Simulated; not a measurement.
Problem. Species: Bk2+. Configuration: [Rn] 5f9 (the NIST ground configuration). Method: Dirac Kohn-Sham, PBE, spin-unpolarised, spherical densities, point nucleus; open shells fill j = l - 1/2 first; computed with a radial shooting solver on a logarithmic mesh with Libxc functionals. Some entries of the table are withheld. Estimate them.

orbital,occ.,eigenvalue (eV),<r> (bohr),r(max) (bohr)
1s1/2,2,(1),0.01257,0.007332
2s1/2,2,-25172.95,0.05193,0.04463
2p1/2,2,(2),0.04175,0.03137
2p3/2,4,(3),0.05270,0.04098
3s1/2,2,(4),0.1356,0.1264
3p1/2,2,-6075.845,0.1270,0.1167
3p3/2,4,-4906.971,0.1467,0.1356
3d3/2,4,-4301.850,0.1261,0.1039
3d5/2,6,-4072.539,0.1317,0.1088
4s1/2,2,-1707.474,0.2933,0.2806
4p1/2,2,-1527.874,0.2909,0.2762
4p3/2,4,-1215.046,0.3288,0.3123
4d3/2,4,-934.8029,0.3234,0.2993
4d5/2,6,-878.4719,0.3344,0.3094
4f5/2,6,-509.3649,0.3190,0.2599
4f7/2,8,-494.0406,0.3243,0.2643
5s1/2,2,-397.1383,0.6015,0.5750
5p1/2,2,-324.8137,0.6221,0.5887
5p3/2,4,-246.2271,0.7025,0.6618
5d3/2,4,-141.3383,0.7747,0.7054
5d5/2,6,-129.6730,0.8027,0.7287
6s1/2,2,-68.0776,1.332,1.215
6p1/2,2,(5),1.489,1.322
6p3/2,4,(6),1.750,1.534
5f5/2,6,-18.0169,1.211,0.8907
5f7/2,3,-16.5595,1.255,0.9097

Solution. 
(1) 1s1/2 eigenvalue (eV): -132023.3
(2) 2p1/2 eigenvalue (eV): -24302.41
(3) 2p3/2 eigenvalue (eV): -19299.82
(4) 3s1/2 eigenvalue (eV): -6469.313
(5) 6p1/2 eigenvalue (eV): -47.0211
(6) 6p3/2 eigenvalue (eV): -34.8635

Timing: the run behind this took 0.29 s of wall time on one thread (processor not recorded).
